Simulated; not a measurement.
Kinetic energies: the exact non-interacting value of the Kohn-Sham orbitals and orbital-free approximations, as 100 (|E| - |E exact|)/|E exact|, negative where the magnitude is too small. Species: Fm22+ [Xe] 4f14 5d10; Yb [Xe] 4f14 6s2. All-electron calculation, non-relativistic Kohn-Sham, PBE, spin-polarised, spherical densities, point nucleus. Program: a radial shooting solver on a logarithmic mesh with Libxc functionals. Every spin shell is full or empty, so the densities are truly spherical. Functionals are evaluated on that one density, not self-consistently.

functional         Fm22+       Yb
exact (hartree)  31122.3  13391.6
Thomas-Fermi       -4.29    -4.89
TF + vW           +28.77   +32.19
TF + vW/9          -0.62    -0.77
LC94               +0.05    -0.05
revAPBEK           +0.19    +0.13
Pearson            -0.76    -0.94
LKT               +14.79   +16.70
PG1               +11.52   +13.02
DePristo-Kress     -0.18    -0.26
Ernzerhof          -0.43    -0.54

Time and hardware: of two timed runs behind this, the shorter needed 0.25 s of wall time and the longer 0.31 s, on one thread (processor not recorded).
